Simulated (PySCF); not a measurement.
Structure problem from calculated spectra and properties.

Formula: C6H4F2.

* Rotational structure: rotational constants A, B, C: 3.234, 2.247, 1.326 GHz [GFN2-xTB]
* 13C NMR: chemical shifts (computed TMS as zero) by class: 160.7 (2 C), 129.7 (2 C), 124.5 (2 C) ppm [GIAO PBE0/pcSseg-1]
* Dipole: 2.59 D [PBE0/pcSseg-1]
* NMR, other nuclei: isotropic shieldings of nuclei other than C and H, by class: 314 (2 F) ppm [GIAO PBE0/pcSseg-1]
* 1H NMR: chemical shifts (computed TMS as zero) by class: 7.50 (2 H), 7.36 (2 H) ppm [GIAO PBE0/pcSseg-1]

Electronic properties: PySCF, gas phase, density fitting. Levels stand in brackets. Isolated species at its GFN2-xTB geometry, gas phase. NMR values are class means; diastereotopic atoms form classes of their own.

Question: What is the compound? Reason from the data.

Answer: Numbering: `[F:1][c:2]1[cH:3][cH:4][cH:5][cH:6][c:7]1[F:8]`. Its formula, C6H4F2, gives 4 degrees of unsaturation: 1 ring and 3 π bonds in the structure found (Kekulé form). 6 carbons fall into 3 classes; from least to most shielded: aromatic C–F carbon [C2/C7] (160.7 ppm, 2 C), aromatic CH carbon [C4/C5] (129.7 ppm, 2 C), aromatic CH carbon [C3/C6] (124.5 ppm, 2 C). Hydrogen classes from least to most shielded: 2 H on 2 aromatic CH carbons, C3/C6 (7.50 ppm), 2 H on 2 aromatic CH carbons, C4/C5 (7.36 ppm). The other shieldings belong to: 314 ppm, aryl fluorine [F1/F8]. The optimised geometry has point group C2v and is an asymmetric top. Structure: `c1c(F)c(F)ccc1`. Computed isomers that give other values at the same levels: `Fc1ccc(F)cc1` (13C chemical shifts (computed TMS as zero) by class: 168.3 (2 C), 122.6 (4 C) ppm). The assignments are read from this structure; whether some other isomer fits the data as well wasn't checked.

Time and hardware: of two timed runs behind this (PBE0/pcSseg-1 NMR shielding; inputs of 12 atoms), the shorter needed 16 s of wall time and the longer 17 s, on one thread of Intel Xeon at 2.3 GHz (where recorded). Some hosts were shared with other jobs.
